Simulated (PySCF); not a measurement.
Acid–base and redox partners of c1ccncc1. Gas-phase values, no solvent. One relaxed conformer stands for each flexible species; it need not be the lowest. Strings in code marks are SMILES.

All values below come from PBE0-D4/def2-TZVP (PySCF). Delta-SCF ions had no search for a lower state. Excitations are Tamm–Dancoff values on a coarser integration grid. The basis has no diffuse functions, so Rydberg states are missing or too high.

```tsv
species	LUMO (eV)	brightest of the four lowest singlets (TDA) (eV)	vertical ionisation energy (Delta-SCF) (eV)	vertical electron affinity (Delta-SCF) (eV)
proton added at C1 (`C1=CN=C[CH+]C1` (not the most basic site))	-9.47	[?]	15.36	[?]
proton added at C2 (`C1=CN=CC[CH+]1` (not the most basic site))	[?]	4.99	15.41	7.08
proton added at C3 (`C1=CC[N+]C=C1` (not the most basic site))	[?]	5.04	15.37	7.32
proton added at N4 (`c1cc[nH+]cc1`)	-6.99	5.83	15.54	5.02
```

Task: Some entries are withheld; supply them.

Result: 
- proton added at C1 (`C1=CN=C[CH+]C1` (not the most basic site)), brightest of the four lowest singlets (TDA) (eV): 4.38
- proton added at C1 (`C1=CN=C[CH+]C1` (not the most basic site)), vertical electron affinity (Delta-SCF) (eV): 7.53
- proton added at C2 (`C1=CN=CC[CH+]1` (not the most basic site)), LUMO (eV): -8.98
- proton added at C3 (`C1=CC[N+]C=C1` (not the most basic site)), LUMO (eV): -9.24
